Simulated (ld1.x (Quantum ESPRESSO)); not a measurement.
Cutoff test, astatine (At), TM semilocal

ld1.x (Quantum ESPRESSO) 7.5 input, shortened:

```
&input
   title='At', zed=85., rel=1, dft='PBE', iswitch=3,
   config='[Xe] 4f14 5d10 6s2 6p5 6d-2'
 /
 &inputp
   pseudotype=1, tm=.true., lloc=0,
   nlcc=.false.
 /
3
6P  2  1   5.00   0.00  2.25  2.25  0.0
6D  3  2  -2.00   0.30  1.70  1.70  0.0
6S  1  0   2.00   0.00  1.65  1.65  0.0
 &test
   configts(1)='6s2 6p5'
 /
```

The pseudo-atom Hamiltonian at the reference potential is diagonalised in spherical Bessel functions j_l(qr) that vanish at 20 bohr, with q² up to the cutoff. All-electron valence levels (Ry): 6p -0.4900, 6s -1.4240.

**Question.** How do the lowest levels (Ry) of each channel move with the cutoff, and are there ghosts?

**Answer.**

| cutoff (Ry) | p #1 | p #2 | d #1 | s #1 | Σ f·Δε (mRy) |
| --- | --- | --- | --- | --- | --- |
| 8 | -0.4657 | 0.0264 | 0.0588 | -1.3417 | 286.2 |
| 12 | -0.4837 | 0.0256 | 0.0581 | -1.3989 | 81.9 |
| 18 | -0.4890 | 0.0254 | 0.0580 | -1.4029 | 47.3 |
| 25 | -0.4893 | 0.0253 | 0.0577 | -1.4127 | 25.9 |
| 40 | -0.4900 | 0.0253 | 0.0574 | -1.4224 | 3.3 |
| 50 | -0.4900 | 0.0253 | 0.0574 | -1.4229 | 2.3 |
| 60 | -0.4900 | 0.0253 | 0.0573 | -1.4236 | 0.7 |
| 80 | -0.4900 | 0.0253 | 0.0573 | -1.4238 | 0.3 |
| 400 | -0.4900 | 0.0253 | 0.0572 | -1.4240 | 0.0 |

Result: no extra level below or beside the all-electron valence levels (p, d, s tested); the semilocal form is local in each channel, so this says nothing of the separable form that plane-wave codes build from it; 10 mRy is reached at 35 Ry and 1 mRy at 60 Ry.

Run time: the run behind this took 3 s of wall time on one thread (processor not recorded).
